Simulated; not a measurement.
Ionisation ladder of gallium, from Ga I to Ga VII. Each ion is in the ground configuration listed by NIST, and IE = E(next ion) - E(this ion). Calculated with a radial shooting solver on a logarithmic mesh with Libxc functionals: Dirac Kohn-Sham, LDA (Slater exchange, Perdew-Wang correlation), spin-unpolarised, spherical densities, finite nucleus; open shells are shared between the two j in proportion to 2j + 1; Fermi nuclear charge, rms radius 3.9973 fm.

species      configuration  E (hartree)  IE, Delta-SCF (eV)  IE, NIST (eV)       kind  error (eV)
Ga I     [Ar] 3d10 4s2 4p1  -1941.19207               5.884          5.999       exp.      -0.115
Ga II        [Ar] 3d10 4s2  -1940.97583              21.498         20.515       exp.      +0.983
Ga III       [Ar] 3d10 4s1  -1940.18579              31.596         30.726       exp.      +0.870
Ga IV            [Ar] 3d10  -1939.02466              64.229          63.24       exp.      +0.988
Ga V              [Ar] 3d9  -1936.66429              88.678           86.0  semi-emp.      +2.668
Ga VI             [Ar] 3d8  -1933.40544              115.46            113     theory        +2.8
Ga VII            [Ar] 3d7  -1929.16253              144.37            141     theory        +3.6

Reference values: NIST Atomic Spectra Database (exp. = measured, semi-emp. = semi-empirical, theory = theoretical value adopted there). Errors are taken from the NIST values before rounding. The ionisation energy per charge of the ion left behind rises most, in proportion, at Ga II ([Ar] 3d10 4s2), from 5.884 to 10.749 eV. Against the entries that are not theoretical the mean signed error is +2.1 % and the largest +4.8 %. Spin polarisation and multiplet splitting are left out, so open shells lie too high by an amount that depends on their filling. Sharing an open shell by 2j + 1 raises it above the true ground level by a part of the spin-orbit splitting, which enters the differences from NIST.

Beside tabulated values, note that spin-unpolarised runs miss the spin-polarisation part of the exchange energy of open shells.

Cost: 8 timed runs behind this took 0.07 to 2.8 s of wall time each (median 0.08 s), on one thread (processor not recorded).
